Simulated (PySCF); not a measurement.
# NMR parameters of InMe2(mmp)

InMe2(mmp), C7H17InO2, point group C1.

Geometry:
```
atom   x (Å)   y (Å)   z (Å)
 In1   1.294   0.384   1.028
  C2   0.923  -0.008   3.118
  H3  -0.089   0.335   3.376
  H4   1.648   0.512   3.759
  H5   0.998  -1.087   3.328
  C6   3.073   0.250  -0.188
  H7   3.134   1.125  -0.851
  H8   3.011  -0.654  -0.813
  H9   3.985   0.196   0.421
 O10  -0.259   1.492   0.231
 C11  -0.972   0.907  -0.806
 C12  -0.162   0.900  -2.109
 C13  -2.273   1.682  -1.000
 C14  -1.334  -0.536  -0.417
 O15  -0.147  -1.210  -0.019
 C16  -0.348  -2.515   0.457
 H17   0.160   1.927  -2.333
 H18   0.738   0.274  -2.010
 H19  -0.749   0.521  -2.962
 H20  -2.032   2.715  -1.289
 H21  -2.829   1.719  -0.052
 H22  -2.914   1.240  -1.780
 H23  -1.796  -1.088  -1.256
 H24  -2.041  -0.521   0.434
 H25   0.632  -2.931   0.730
 H26  -0.799  -3.151  -0.323
 H27  -1.004  -2.522   1.346
```

GIAO calculations in PySCF on the PBE0-D3(BJ)/def2-SVP structure: isolated species, scalar relativity only through the core potential, equivalent atoms averaged; basis pcSseg-1 (def2-TZVP on In).

Q: Give the isotropic shieldings (ppm) with KT2, PBE0.

A: 
| atoms | environment | KT2 | PBE0 |
| --- | --- | --- | --- |
| O10 | oxygen bonded to C, In | 202.2 | 235.2 |
| O15 | oxygen bonded to 2 C, In | 292.8 | 309.4 |
| C14 | carbon bonded to C, O, 2 H | 97.0 | 98.3 |
| C11 | carbon bonded to 3 C, O | 108.6 | 113.0 |
| C16 | carbon bonded to O, 3 H | 123.8 | 125.8 |
| C12/C13 | carbon bonded to C, 3 H | 153.4 | 154.0 |
| C2/C6 | carbon bonded to In, 3 H | 187.9 | 192.2 |
| H25/H26/H27 | hydrogen on a carbon bonded to O | 27.67 | 27.89 |
| H23/H24 | hydrogen on a carbon bonded to C, O | 28.18 | 28.37 |
| H17/H18/H19/H20/H21/H22 | hydrogen on a carbon bonded to C | 29.99 | 30.14 |
| H3/H4/H5/H7/H8/H9 | hydrogen on a carbon bonded to In | 31.17 | 31.37 |
| HOMO–LUMO gap (eV) | – | 4.36 | 6.52 |

Q: And the chemical shifts, against references computed in the same way?

A: 
```tsv
atoms	nucleus, reference	KT2	PBE0
O10	¹⁷O, H2O	128.5	99.4
O15	¹⁷O, H2O	37.8	25.1
C14	¹³C, TMS	86.2	86.1
C11	¹³C, TMS	74.6	71.4
C16	¹³C, TMS	59.4	58.6
C12/C13	¹³C, TMS	29.9	30.4
C2/C6	¹³C, TMS	-4.6	-7.8
H25/H26/H27	¹H, TMS	3.51	3.38
H23/H24	¹H, TMS	3.00	2.90
H17/H18/H19/H20/H21/H22	¹H, TMS	1.19	1.13
```

Q: Which part of the shielding of O10 depends on the functional?

A: Diamagnetic: KT2 404, PBE0 403 ppm; paramagnetic: KT2 -201, PBE0 -168 ppm. The diamagnetic part, set mainly by inner electrons, hardly moves; the paramagnetic part goes with low-lying magnetically allowed excitations and carries the spread.

In is described by an effective core potential, so it has no shielding of its own here; spin–orbit effects on the atoms bonded to it, which can be large, are absent, and the values of these neighbours are rough. Experimental scales use liquid or dissolved standards, which lie at an offset from isolated H2O (liquid H2O: subtract about 36 ppm).

Wall time of the runs with 27 atoms in the input: PBE0/pcSseg-1 In:def2-TZVP NMR shielding, 67 s; KT2/pcSseg-1 In:def2-TZVP NMR shielding, 68 s. They ran on 2 threads of Intel Xeon Platinum 8488C. This isn't a like-for-like benchmark. The hosts were shared with other jobs.
